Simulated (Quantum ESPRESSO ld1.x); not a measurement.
Question: Species: Am+. Configuration: [Rn] 5f7 7s1. All-electron calculation, scalar-relativistic Kohn-Sham, LDA (Slater exchange, VWN5 correlation), spin-polarised, spherical densities, point nucleus; open shells are filled with parallel spins first. Program: ld1.x of Quantum ESPRESSO 7.5. Some entries of the table are withheld. Estimate them.

orbital,occ.,eigenvalue (eV),<r> (bohr),<1/r> (bohr^-1)
1s up,1,-125575,0.01299,130.6
1s down,1,-125575,0.01299,130.6
2s up,1,-23775.5,0.05455,30.77
2s down,1,-23775.5,0.05455,30.77
2p up,3,-19509.4,0.05133,25.16
2p down,3,-19509.4,0.05133,25.16
3s up,1,-6067.98,0.1409,11.30
3s down,1,-6067.27,0.1409,11.30
3p up,3,-4894.07,0.1459,9.734
3p down,3,-4893.34,0.1459,9.734
3d up,5,-3929.71,0.1329,8.998
3d down,5,-3929.12,0.1329,8.999
4s up,1,-1577.68,0.3040,4.941
4s down,1,-1577.15,0.3040,4.940
4p up,3,-1194.98,0.3291,4.302
4p down,3,-1194.49,0.3291,4.302
4d up,5,-828.880,0.3408,3.886
4d down,5,-828.343,0.3407,3.887
4f up,7,-446.939,0.3340,3.548
4f down,7,-446.190,0.3338,3.548
5s up,1,-360.052,0.6260,2.254
5s down,1,-357.698,0.6246,2.261
5p up,3,-239.754,0.7074,1.931
5p down,3,-236.780,0.7054,1.938
5d up,5,-118.506,0.8258,1.608
5d down,5,-114.960,0.8233,1.615
6s up,1,-58.6248,1.380,0.9581
6s down,1,-55.0926,1.392,0.9485
6p up,3,-30.3325,1.732,0.7466
6p down,3,-27.5645,1.762,0.7317
5f up,7,(1),1.328,1.020
7s up,1,-9.7368,3.624,0.3440
7s down,0,-8.4983,3.781,0.3301
6d up,0,-7.5018,2.971,0.4287
5f down,0,(2),1.404,0.9892
6d down,0,-5.9846,3.201,0.4000
7p up,0,(3),4.870,0.2543
7p down,0,(4),5.247,0.2350

Answer: 
(1) 5f up eigenvalue (eV): -10.1480
(2) 5f down eigenvalue (eV): -6.6490
(3) 7p up eigenvalue (eV): -5.4578
(4) 7p down eigenvalue (eV): -4.6842

Timing: the calculation behind this took 1.2 s of wall time on one thread (processor not recorded).
